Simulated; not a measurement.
The numbers below are computed, except where a source is named.
All-electron atom: U4+ in [Rn] 5f2 (the NIST ground configuration).

Level of theory: scalar-relativistic Kohn-Sham, BLYP, spin-polarised, spherical densities, point nucleus; open shells are filled with parallel spins first (spin-orbit coupling, left out, can overturn this in heavy ions) (a radial shooting solver on a logarithmic mesh with Libxc functionals).

Energy parts (hartree):
total: -27977.8036
kinetic: 32951.8345
electron-nucleus: -70742.1313
Hartree: 10284.3761
exchange-correlation: -471.8830

Orbitals (lengths in bohr, moments of r in powers of bohr):
| orbital | occ. | eigenvalue (hartree) | <r^4> |
|---|---|---|---|
| 1s up | 1 | -4268.765 | 1.951e-07 |
| 1s down | 1 | -4268.765 | 1.951e-07 |
| 2s up | 1 | -799.3060 | 0.00002673 |
| 2s down | 1 | -799.3059 | 0.00002673 |
| 2p up | 3 | -663.8188 | 0.00002441 |
| 2p down | 3 | -663.8187 | 0.00002441 |
| 3s up | 1 | -202.8727 | 0.0009437 |
| 3s down | 1 | -202.8655 | 0.0009437 |
| 3p up | 3 | -165.2859 | 0.001128 |
| 3p down | 3 | -165.2785 | 0.001128 |
| 3d up | 5 | -132.7965 | 0.0008711 |
| 3d down | 5 | -132.7907 | 0.0008711 |
| 4s up | 1 | -52.74915 | 0.01910 |
| 4s down | 1 | -52.74429 | 0.01910 |
| 4p up | 3 | -40.47813 | 0.02659 |
| 4p down | 3 | -40.47407 | 0.02659 |
| 4d up | 5 | -28.16866 | 0.03347 |
| 4d down | 5 | -28.16425 | 0.03345 |
| 4f up | 7 | -15.12216 | 0.03873 |
| 4f down | 7 | -15.11513 | 0.03867 |
| 5s up | 1 | -12.82869 | 0.3452 |
| 5s down | 1 | -12.80415 | 0.3438 |
| 5p up | 3 | -9.03651 | 0.5699 |
| 5p down | 3 | -9.00368 | 0.5671 |
| 5d up | 5 | -5.05174 | 1.163 |
| 5d down | 5 | -5.01038 | 1.158 |
| 5f up | 2 | -1.47297 | 8.057 |
| 5f down | 0 | -1.42955 | 8.471 |
| 6s up | 1 | -3.10729 | 7.498 |
| 6s down | 1 | -3.06452 | 7.609 |
| 6p up | 3 | -2.14413 | 15.91 |
| 6p down | 3 | -2.11071 | 16.32 |

The highest occupied level is 5f up at -40.081 eV. For comparison, the ionisation energy in NIST's Atomic Spectra Database is 46 eV (theoretical). In exact Kohn-Sham theory the highest level is minus the ionisation energy, but local and semilocal functionals leave it too shallow, through self-interaction and a potential that decays too fast; potentials with the right tail come closer. Spin moment in Bohr magnetons: 2.

The run behind this took 0.38 s of wall time on one thread (processor not recorded).
